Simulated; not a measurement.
Stepwise reaction of `C[CH](C)[Ga]([SH])[SH]` with water, as a gas-phase model of exchange steps in deposition or etching. ΔE in kJ/mol.

Program: an electronic-structure code. Geometries: PBE0-D4/def2-TZVP. ΔE: electronic, gas phase. CBS: MP2 limit from def2 TZ/QZ plus the TZ coupled-cluster correction, frozen cores. This one scheme is used for every species. DFT in def2-TZVPP. B3LYP here is the variant with VWN-RPA as its local correlation; programs differ in this. For Ga outer-core shells are correlated without core-valence functions, which leaves a few kJ/mol of doubt a bond. Scalar relativity is left out up to krypton. Each species was taken in one conformer, which may not be the lowest.

```json
{"step": "1", "reaction": "`C[CH](C)[Ga]([SH])[SH]` + H₂O → `C[CH](C)[Ga]([OH])[SH]` + H₂S", "PBE-D4": "40.3", "B3LYP-D4": "35.8", "ωB97M-V": "34.8", "CCSD(T)/CBS": "38.6"}
{"step": "2", "reaction": "`C[CH](C)[Ga]([OH])[SH]` + H₂O → `C[CH](C)[Ga]([OH])[OH]` + H₂S", "PBE-D4": "35.7", "B3LYP-D4": "30.5", "ωB97M-V": "30.4", "CCSD(T)/CBS": "33.4"}
```

Question: By hand: ΔE of the 2 steps together at CCSD(T)/CBS.

Answer: (38.6) + (33.4) = 72.0 kJ/mol, or 36.0 kJ/mol a step.

In ΔE each step is lower than the one before. All are uphill at CCSD(T)/CBS. PBE-D4 differs from CCSD(T)/CBS by 1.7 to 2.3 kJ/mol a step. Isolated molecules leave out the surface, adducts and barriers. Largest T1 diagnostic: 0.013.

Wall times of runs on species here (3 to 15 atoms): B97M-V/def2-TZVPP single point (3 runs), 0.55 to 3 s each on 2 threads, plus one NVIDIA H100 GPU for one of the runs; PBE0-D4/def2-TZVP relaxation (5 runs), 0.6 to 91 s each on 2 threads, plus one NVIDIA H100 GPU for 3 of the runs. The processor was AMD EPYC 7R13 (where recorded). Some hosts and some GPUs were shared, and the program was a development build.
